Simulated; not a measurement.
The numbers below are computed, except where a source is named.
Q: The americium ion Am2+, [Rn] 5f7. Code: a radial shooting solver on a logarithmic mesh with Libxc functionals. Model: non-relativistic Kohn-Sham, exchange-only B88, spin-polarised, spherical densities, point nucleus. Every spin shell is full or empty, so the densities are truly spherical. Functionals are evaluated on that one density, not self-consistently. Rank these orbital-free kinetic functionals by their error against the exact value of the orbitals, and give that value: Thomas-Fermi, APBEK, revAPBEK, Perdew 92, Thakkar, Pearson, LKT, PG1, Ernzerhof.

A: Exact: 27695.6 hartree. From best to worst, with 100 (|E| - |E exact|)/|E exact| (equal figures are ties): APBEK +0.06, revAPBEK +0.19, Ernzerhof -0.45, Perdew 92 -0.63, Pearson -0.77, Thakkar -0.81, Thomas-Fermi -4.35, PG1 +11.62, LKT +14.93.

Cost: the calculation behind this took 0.35 s of wall time on one thread (processor not recorded).
